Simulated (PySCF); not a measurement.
The same groups moved round the core (naphthalene chloro+silyl). All species are isolated molecules in the gas phase. Strings in code marks are SMILES.

The T1 excitation (TDA) from two functionals at the same geometries (PBE0-D4/def2-SVP), both in PySCF: PBE-D3(BJ)/def2-TZVP and PBE0-D4/def2-TZVP. Excitations are Tamm–Dancoff values on a coarser integration grid. The basis has no diffuse functions, so Rydberg states are missing or too high.

```json
[
 {"species": "`[SiH3]c1ccc(Cl)c2ccccc12`", "PBE-D3(BJ)/def2-TZVP (eV)": "2.79"},
 {"species": "`[SiH3]c1ccc2ccc(Cl)cc2c1`", "PBE-D3(BJ)/def2-TZVP (eV)": "2.88"},
 {"species": "`c1ccc(c2cc(ccc21)[SiH3])Cl`", "PBE-D3(BJ)/def2-TZVP (eV)": "2.82"},
 {"species": "`[SiH3]c1cccc2ccc(Cl)cc12`", "PBE-D3(BJ)/def2-TZVP (eV)": "2.86"}
]
```

Q: What does PBE0-D4/def2-TZVP give for each?

A: 
- `[SiH3]c1ccc(Cl)c2ccccc12`: 2.84
- `[SiH3]c1ccc2ccc(Cl)cc2c1`: 2.94
- `c1ccc(c2cc(ccc21)[SiH3])Cl`: 2.87
- `[SiH3]c1cccc2ccc(Cl)cc12`: 2.91
Over these rows, drawn at random from the members with no instability flagged (it was tested for open shells, ions and some series alone), PBE minus PBE0-D4: mean -0.06 eV, from -0.06 eV to -0.05 eV.
